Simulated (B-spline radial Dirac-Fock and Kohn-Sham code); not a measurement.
Method: Dirac-Fock (average of configuration) total-energy differences with a finite nucleus, the Breit interaction including its frequency dependence, and self-energy and vacuum-polarisation corrections. Computed with an atomic code on a B-spline grid. Electron correlation is not included.

Question: An atom or ion in its tabulated ground configuration has these computed binding energies (the last is its least bound level). Which is it?

| level | binding energy (eV) |
| --- | --- |
| M2 | 5248.7 |
| M4 | 3904.2 |
| M5 | 3745.3 |
| N1 | 1736.6 |
| O1 | 668.4 |
| O3 | 547.5 |
| O4,5 | 446.2 |

Answer: Th¹⁹⁺: Z = 90 with 71 electrons, [Xe] 4f14 5d3.
